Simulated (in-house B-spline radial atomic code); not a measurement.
RPA and G0W0 on wB97X: Ac⁺

Configuration [Rn] 7s2, mean-field start wB97X. Computed with a B-spline radial code for spherical atoms: all electrons, scalar-relativistic (spin-free one-electron X2C), finite nucleus, each spin shell either full or empty, empty states to l = 9 with an (l + 1/2)⁻⁴ tail; G0W0 by contour deformation at full frequency.

Without the two-electron picture change, the correlation of inner shells comes somewhat too large for so heavy an element.

Command:
```bash
python run_gw.py task.json out
```
Settings (radii: box in bohr, nucleus in fm):
```
Z                        89
electrons                88
configuration            [Rn] 7s2
hamiltonian              x2c
method                   wb97x
lmax                     9
rms_radius               5.66974
spin_polarised           False
box_radius               23.78
intervals                69
ion_configuration        [Rn] 7s1
```

Cost of the run: 37 s on 1 thread of Arm Neoverse N1, on a shared host.

Energies (hartree):

```
                                     term         value
                         mean-field total  -25713.13084
Hartree-Fock functional on these orbitals  -25704.58175
                      direct second order       -8.7079
                    second-order exchange        2.1429
                         SOSEX correction        2.0323
```

Q: What is the RPA correlation energy, and what remains with SOSEX?

A: RPA gives -7.7393 hartree (-2.39 eV per electron); RPA + SOSEX gives -5.707, and the second-order doubles -6.565 hartree (no singles). SOSEX takes back 26 % of the RPA value.

Quasi-particle levels (eV):

| level | occupied | mean field | Σx - vxc | Σc | QP weight | G0W0 |
| --- | --- | --- | --- | --- | --- | --- |
| 7s | yes | -11.514 | 0.97 | ? | ? | ? |
| 6p | yes | -31.17 | -1.07 | -0.39 | 0.898 | -32.63 |
| 6d | no | -5.025 | 1.52 | -1.83 | 0.927 | -5.328 |

G0W0 = mean field + (Σx - vxc) + Σc, with Σc (partial-wave tail included) taken at the quasi-particle energy. Only the outer levels were computed. Levels of low weight are left out.

Q: Where does G0W0 put 7s?

A: At -11.876 eV, with Σc = -1.33 eV and a quasi-particle weight of 0.949. The tabulated removal energy is 11.75 ± 0.03 eV (NIST, semi-empirical); the calculation leaves out spin-orbit coupling, Breit and QED terms, and what these don't explain is the method's own error.

Q: What does it cost to remove one electron (to [Rn] 7s1) by differences of total energies, each species on its own start (correlation terms add to the Hartree-Fock functional)?

A: wB97X 11.887 eV, Hartree-Fock functional 10.516 eV, + RPA 11.677 eV, + RPA + SOSEX 11.422 eV, + second order 11.949 eV. Tabulated: 11.75 ± 0.03 eV (NIST, semi-empirical); the calculation leaves out spin-orbit coupling, Breit and QED terms, and what these don't explain is the method's own error.
